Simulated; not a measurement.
All-electron atom: Rn5+ in [Hg] 6p1. Calculated with a radial shooting solver on a logarithmic mesh with Libxc functionals: scalar-relativistic Kohn-Sham, r2SCAN, spin-polarised, spherical densities, finite nucleus; open shells are filled with parallel spins first (spin-orbit coupling, left out, can overturn this in heavy ions); meta-GGA in the generalised Kohn-Sham scheme; Fermi nuclear charge, rms radius 5.6915 fm.

Normalised radial functions P(r) = r R(r), r in bohr:

```
   r/bohr * 5p up, o 5f up (the largest magnitude, 1.28, reaches the edge; | marks zero, & curves that meet)
  0.00164                             &
 0.002547                             &
 0.003986                             o*
 0.006189                             o*
 0.009609                             o  *
  0.01504                             o    *
  0.02335                             o      *
  0.03626                             o      *
  0.05675                             o  *
  0.08812                      *      |o
   0.1368                    *        |  o
   0.2142                             |     &
   0.3325                             |     o       *
   0.5163                    *        o
   0.8081  *                 o        |
    1.255              o*             |
    1.948              o            * |
    3.049                     o       *
    4.735                           o *
```

5p up: eigenvalue -187.16 eV, 3 radial nodes at r = 0.0652, 0.187, 0.450 bohr, <r> = 0.870 bohr, 90 % of the charge inside 1.24 bohr. 5f up (empty): eigenvalue -34.683 eV, 1 radial node at r = 0.517 bohr, <r> = 1.86 bohr, 90 % of the charge inside 2.89 bohr.

Time and hardware: the calculation behind this took 0.31 s (wall time) on one thread (processor not recorded).
